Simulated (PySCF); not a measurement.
AlMe2(nacnacH), C5H11AlN2.
Bonds: Al1–C2, Al1–C6, Al1–N10, Al1–N14, N10–C11, C11–C12, C12–C13, C13–N14. Hydrogens: H3, H4, H5 on C2; H7, H8, H9 on C6; H15 on N10; H16 on C11; H17 on C12; H18 on C13; H19 on N14.

Computed by this run: PBE0-D3(BJ)/def2-SVP geometry optimisation, gas phase (PySCF); density fitting, grid level 1; the optimiser is geomeTRIC in internal coordinates, started from a GFN2-xTB structure with every atom displaced at random (about 0.03 Å).

Step 1: E = -14922.6881 eV
```
atom  x, y, z in Å  |  force x, y, z in eV/Å
Al1     0.6998   -0.0713    0.4721   -0.696   0.531  -0.110
C2      0.4422   -0.0455    2.4295    0.605  -0.248  -0.077
H3     -0.6096    0.0712    2.7190   -0.138   0.044   0.022
H4      1.0338    0.7532    2.9060   -0.078   0.131   0.063
H5      0.8168   -0.9801    2.8898   -0.110   0.009   0.008
C6      2.4682    0.0102   -0.3702    0.479  -0.286   0.254
H7      2.4605   -0.1217   -1.4642   -0.106   0.099  -0.030
H8      3.1500   -0.7721    0.0215   -0.101   0.022  -0.025
H9      2.9935    0.9560   -0.1451   -0.089   0.067  -0.082
N10    -0.4270    1.3778   -0.2873    0.259  -1.091   0.038
C11    -1.4960    1.1963   -1.0311   -0.822   1.886  -0.437
C12    -2.1449    0.0366   -1.4834    1.826   0.397   1.268
C13    -1.5267   -1.1308   -1.0684   -0.358  -2.760  -0.176
N14    -0.4621   -1.3967   -0.3135   -0.007   1.231  -0.241
H15    -0.1900    2.3558   -0.1335   -0.167  -0.129  -0.092
H16    -1.9741    2.1316   -1.3452   -0.166   0.196  -0.152
H17    -3.0516    0.0634   -2.0942    0.299  -0.053   0.170
H18    -2.0029   -2.0568   -1.4107   -0.308  -0.099  -0.234
H19    -0.2424   -2.3833   -0.2065   -0.325   0.053  -0.168
```

Step 2: E = -14922.6943 eV
```
atom  x, y, z in Å  |  force x, y, z in eV/Å
Al1     0.6482   -0.0482    0.4454   -0.025   0.289  -0.094
C2      0.4534   -0.0436    2.3986    0.193  -1.431  -0.535
H3     -0.5787    0.0852    2.6844   -0.862   0.014   0.230
H4      0.9984    0.7384    2.8684    0.835   1.165   0.616
H5      0.8168   -0.9838    2.8749   -0.156   0.233  -0.185
C6      2.4531    0.0043   -0.3548   -0.267   0.002  -0.266
H7      2.4219   -0.1031   -1.4589    0.033  -0.015   0.213
H8      3.1094   -0.7797    0.0423    0.148  -0.190   0.032
H9      2.9592    0.9588   -0.1447    0.037   0.129   0.042
N10    -0.4280    1.4167   -0.2976    1.085   1.487   0.630
C11    -1.4906    1.3221   -1.0424   -0.359  -3.055   0.075
C12    -2.0091    0.0328   -1.3834   -0.463  -0.111  -0.495
C13    -1.5156   -1.2764   -1.0687   -1.358   2.380  -0.769
N14    -0.4648   -1.4353   -0.3270    0.729   0.203   0.357
H15    -0.1720    2.4041   -0.1168    0.008  -0.795  -0.019
H16    -2.0187    2.2094   -1.3782   -0.177   0.280  -0.193
H17    -2.9107    0.0581   -1.9780   -0.369  -0.063  -0.311
H18    -2.0696   -2.1683   -1.4669    0.375   0.702   0.280
H19    -0.2652   -2.3982   -0.2122    0.592  -1.222   0.391
```

Step 3: E = -14923.0167 eV
```
atom  x, y, z in Å  |  force x, y, z in eV/Å
Al1     0.6656   -0.0452    0.4594   -0.272   0.248  -0.049
C2      0.4635   -0.0440    2.4212    0.257   0.112   0.138
H3     -0.5931    0.0755    2.7214    0.073   0.005  -0.004
H4      1.0485    0.7695    2.9065   -0.195  -0.185  -0.123
H5      0.8281   -0.9836    2.8758   -0.033   0.014   0.007
C6      2.4564    0.0056   -0.3573    0.124  -0.115   0.091
H7      2.4297   -0.1069   -1.4542   -0.023   0.021  -0.005
H8      3.1211   -0.7875    0.0323   -0.024   0.016  -0.023
H9      2.9729    0.9581   -0.1405   -0.024   0.011  -0.012
N10    -0.4259    1.3992   -0.2850    0.073  -0.118   0.018
C11    -1.5026    1.2528   -1.0275   -0.057  -0.114  -0.126
C12    -2.0655    0.0309   -1.4316    0.027   0.003   0.055
C13    -1.5413   -1.2190   -1.0816    0.231   0.240   0.163
N14    -0.4682   -1.4066   -0.3275   -0.151  -0.232  -0.224
H15    -0.1767    2.3721   -0.1197   -0.050  -0.077  -0.016
H16    -2.0097    2.1642   -1.3809    0.019  -0.047   0.037
H17    -2.9583    0.0599   -2.0558    0.012   0.002   0.015
H18    -2.0644   -2.1085   -1.4672    0.054   0.075   0.048
H19    -0.2429   -2.3930   -0.2033   -0.040   0.141   0.009
```

Step 4: E = -14923.0240 eV
```
atom  x, y, z in Å  |  force x, y, z in eV/Å
Al1     0.6596   -0.0401    0.4575   -0.137   0.108   0.003
C2      0.4723   -0.0467    2.4214    0.076  -0.039  -0.007
H3     -0.5812    0.0683    2.7283    0.006  -0.001   0.008
H4      1.0461    0.7652    2.9007   -0.009   0.030   0.010
H5      0.8413   -0.9841    2.8749   -0.010  -0.006  -0.005
C6      2.4571    0.0011   -0.3488    0.055  -0.044   0.057
H7      2.4298   -0.1108   -1.4458   -0.009   0.011  -0.011
H8      3.1186   -0.7923    0.0427   -0.013   0.004  -0.007
H9      2.9708    0.9555   -0.1343   -0.002   0.002  -0.007
N10    -0.4351    1.3852   -0.2958    0.056   0.101   0.002
C11    -1.5120    1.2581   -1.0411   -0.030  -0.174  -0.020
C12    -2.0715    0.0375   -1.4359    0.065   0.105   0.043
C13    -1.5285   -1.1975   -1.0756   -0.111  -0.244  -0.053
N14    -0.4614   -1.4088   -0.3300    0.062   0.158  -0.041
H15    -0.1884    2.3560   -0.1285    0.039   0.024   0.035
H16    -2.0174    2.1717   -1.3872    0.037  -0.001   0.027
H17    -2.9668    0.0539   -2.0559    0.010  -0.035   0.003
H18    -2.0522   -2.0850   -1.4563   -0.032  -0.023  -0.021
H19    -0.2438   -2.3937   -0.2057   -0.053   0.025  -0.016
```

**Question.** Estimate the geometry and energy of step 5. (The exact step hangs on the optimiser's Hessian estimate; all steps are aligned on step 4, rigid shifts and turns removed.)

**Answer.** E = -14923.0284 eV, largest force 0.190 eV/Å
```
atom  x, y, z in Å  |  force x, y, z in eV/Å
Al1     0.6530   -0.0250    0.4558   -0.022   0.042   0.032
C2      0.4808   -0.0466    2.4211   -0.030  -0.127  -0.074
H3     -0.5691    0.0685    2.7360   -0.043  -0.005   0.020
H4      1.0525    0.7605    2.9008    0.090   0.127   0.066
H5      0.8490   -0.9877    2.8670    0.005  -0.006  -0.009
C6      2.4569   -0.0001   -0.3405   -0.010  -0.008   0.011
H7      2.4293   -0.1055   -1.4384    0.006   0.001  -0.004
H8      3.1088   -0.8008    0.0494    0.005  -0.010   0.002
H9      2.9762    0.9505   -0.1228    0.009  -0.002   0.004
N10    -0.4324    1.3962   -0.2970    0.067  -0.099   0.011
C11    -1.5066    1.2454   -1.0425   -0.138   0.122  -0.045
C12    -2.0748    0.0315   -1.4390    0.071   0.029   0.023
C13    -1.5361   -1.2059   -1.0828   -0.118  -0.018  -0.049
N14    -0.4667   -1.3927   -0.3395    0.101   0.000   0.017
H15    -0.1918    2.3687   -0.1312   -0.015   0.019  -0.009
H16    -2.0143    2.1562   -1.3874   -0.014   0.041  -0.021
H17    -2.9711    0.0509   -2.0566   -0.001   0.017  -0.008
H18    -2.0580   -2.0964   -1.4582   -0.008  -0.034  -0.006
H19    -0.2485   -2.3742   -0.2095    0.047  -0.090   0.041
```

The energy changes by -0.0044 eV. The first-order estimate −F·Δx gives -0.0134 eV and the mean of the old and new forces, exact on a quadratic surface, -0.0044 eV. The step makes an angle of 61° with the force vector and moves no atom by more than 0.020 Å.

The cost below is that of the whole optimisation. Hardware: one thread, AMD EPYC 7R43 (x86_64), shared host with 256 logical CPUs at a one-minute load of 151. Cost: 2.5 min wall, 0.77 GiB resident at most.
